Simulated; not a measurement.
Correlation energies from several functionals, in hartree. Species: Am [Rn] 5f7 7s2; Rf3+ [Rn] 5f14 7s1; Zr4+ [Kr]; Ca+ [Ar] 4s1; Hg [Hg]. All-electron calculation, non-relativistic Kohn-Sham, exchange-only B88, spin-polarised, spherical densities, point nucleus. Program: a radial shooting solver on a logarithmic mesh with Libxc functionals. Every spin shell is full or empty, so the densities are truly spherical. Functionals are evaluated on that one density, not self-consistently.

functional       Am     Rf3+     Zr4+       Ca+       Hg
PW92        -10.014  -11.072  -3.4736   -1.5354  -8.3194
VWN5        -10.053  -11.115  -3.4892   -1.5426  -8.3531
Wigner      -5.0408  -5.4866  -1.9383  -0.95774  -4.3251
Chachiyo    -9.9023  -10.963  -3.4271   -1.5091  -8.2278
PBE         -5.9689  -6.6642  -1.8540  -0.74839  -4.8996
LYP         -5.1554  -5.6721  -1.8257  -0.80391  -4.3428
P86         -6.6996  -7.4543  -2.1132  -0.85533  -5.5075
AM05        -9.4680  -10.495  -3.2172   -1.3970  -7.8380
OP (B88)    -5.0617  -5.5961  -1.7759  -0.77408  -4.2537
TPSS        -5.9669  -6.6591  -1.8574  -0.75108  -4.8981
SCAN        -6.0388  -6.7314  -1.8427  -0.74267  -4.9425
r2SCAN      -6.0508  -6.7328  -1.8592  -0.74996  -4.9582
Tao-Mo      -5.8524  -6.5475  -1.7768  -0.69316  -4.7901

Time and hardware: 5 timed runs behind this needed 0.26 to 0.65 s of wall time each (median 0.58 s), on one thread (processor not recorded).
